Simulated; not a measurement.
Values are calculated unless marked as measured or tabulated.
The barium ion Ba26+, configuration [Ar] 3d9 4s2 5s1 (not the ground configuration). Code: a radial shooting solver on a logarithmic mesh with Libxc functionals. Model: Dirac Kohn-Sham, PBE, spin-unpolarised, spherical densities, finite nucleus; open shells are shared between the two j in proportion to 2j + 1; Fermi nuclear charge, rms radius 4.8378 fm.

X-ray form factor f0, the Fourier transform of the density (f0(0) = 30):

sin(theta)/lambda (1/angstrom),f0 (electrons)
0.05,29.937
0.1,29.750
0.15,29.448
0.2,29.044
0.25,28.551
0.3,27.989
0.4,26.719
0.5,25.348
0.6,23.947
0.8,21.163
1,18.448
1.25,15.297
1.5,12.614
2,8.800

Time and hardware: the run behind this needed 0.09 s (wall time) on one thread (processor not recorded).
